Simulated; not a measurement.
Question: Isoelectronic series with 38 electrons, each ion in its NIST ground configuration. Calculated with a radial shooting solver on a logarithmic mesh with Libxc functionals: Dirac Kohn-Sham, PBE, spin-unpolarised, spherical densities, finite nucleus; open shells are shared between the two j in proportion to 2j + 1; Fermi nuclear charge, rms radius of each element as measured or else 0.836 A^(1/3) + 0.57 fm. Total energies (hartree) and orbital eigenvalues (hartree) (* marks an orbital that is empty in some or all of the ions):

| ion | configuration | E (hartree) | 5s1/2* | 4p3/2 |
|---|---|---|---|---|
| Sr | [Kr] 5s2 | -3179.76593 | -0.12957 | -0.82478 |
| Xe16+ | [Kr] 4d2 | -7353.86578 | -9.94054 | -17.36284 |
| Sm24+ | [Kr] 4d2 | -10175.7502 | -19.29729 | -32.20081 |
| Yb32+ | [Kr] 4d2 | -13525.5165 | -31.60321 | -51.24399 |
| Pt40+ | [Kr] 4d2 | -17444.5876 | -46.99997 | -74.53403 |
| Rn48+ | [Kr] 4d2 | -21988.4566 | -65.69727 | -102.1407 |
| Pu56+ | [Kr] 4d2 | -27233.9770 | -87.98930 | -134.1533 |
| No64+ | [Kr] 4d2 | -33291.6322 | -114.2909 | -170.6767 |
| Ds72+ | [Kr] 4d2 | -40318.9986 | -145.1774 | -211.8297 |

Estimate the row of Pd8+ ([Kr] 4d2).

Answer: E (hartree) -5029.08823; 5s1/2* -3.47055; 4p3/2 -6.74674.

Run times: 10 timed runs behind this needed 0.11 to 0.12 s of wall time each (median 0.11 s), on one thread (processor not recorded).
